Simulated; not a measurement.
Consider the ligand exchange at the Si–C bond: `C=C[Si](F)(F)F` + NH₃ → `N[Si](F)(F)F` + ethylene.

Isolated molecules relaxed with PBE0-D4/def2-TZVP; ΔE leaves out vibrations. CCSD(T)/CBS is the MP2 limit (def2-TZVPP, def2-QZVPP) plus CCSD(T) − MP2 in def2-TZVPP, frozen cores. This one scheme is used for every species. Each species was taken in one conformer, which may not be the lowest.

`C=C[Si](F)(F)F`:

Z-matrix (Å, degrees):
```
Si
C 1 1.825
F 1 1.578 2 112.1
F 1 1.578 2 110.6 3 120.2
F 1 1.578 2 112.1 3 -119.6
C 2 1.331 1 121.9 3 -120.1
H 2 1.088 1 119.1 3 59.9
H 6 1.086 2 121.8 1 -0.0
H 6 1.086 2 121.9 1 180.0
```

NH₃:

Z-matrix (Å, degrees):
```
N
H 1 1.013
H 1 1.013 2 107.1
H 1 1.013 2 107.1 3 -114.5
```

`N[Si](F)(F)F`:

```xyz
7

N     0.071    0.613    0.852
Si   -0.030   -0.407   -0.469
F    -0.377    0.281   -1.846
F    -1.162   -1.474   -0.227
F     1.355   -1.123   -0.687
H    -0.746    0.945    1.336
H     0.889    1.165    1.041
```

`C=C`:

Cartesian coordinates in Å:
```
C 0.297 0.572 -0.151
C -0.297 -0.572 0.151
H -0.255 1.504 -0.201
H 1.359 0.623 -0.362
H 0.255 -1.504 0.201
H -1.359 -0.623 0.362
```

```
         level  ΔE (kJ/mol)
MP2/def2-QZVPP        -61.5
 MP2/CBS(def2)        -61.4
```

(1) What does CCSD(T)/CBS give? (An estimate is asked.)

Largest T1 diagnostic among the species: 0.012.

Results:

(1) Computed: -60.5 kJ/mol. The listed levels differ from it by -1.0, -0.9 kJ/mol.

The D4 term adds +3.8 kJ/mol with B3LYP and +2.2 kJ/mol with PBE0; it sums over pairs of atoms, weighted by their polarisabilities, and B3LYP, whose exchange is more repulsive, gets the larger term. In def2-TZVPP, CCSD(T) changes the Hartree–Fock value by +14.3 kJ/mol (the triples alone add +2.7 kJ/mol) and MP2 changes it by +13.4 kJ/mol.

B3LYP here is the variant with VWN-RPA as its local correlation; programs differ in this.

CCSD(T)/CBS has its own doubt, a few kJ/mol and more with outer-core shells, so smaller differences from it don't rank the levels.

Wall-clock times of runs on species here (4 to 9 atoms): PBE0-D4/def2-TZVPP single point (4 runs), 0.46 to 3.5 s each on 2 to 4 threads; CCSD(T)/def2-TZVPP single point (4 runs), 1.6 s to 1.9 min each on 2 to 4 threads, plus one NVIDIA H100 GPU for one of the runs; PBE0-D4/def2-TZVP relaxation (4 runs), 2.4 to 48 s each on 2 to 4 threads; PBE0-D4/def2-TZVP vibrational analysis (4 runs), 7.5 s to 2.8 min each on 2 to 4 threads. They ran on AMD EPYC 7R13 or Intel Xeon Platinum 8259CL (where recorded). Some hosts and some GPUs were shared with other jobs. The program was a development build.
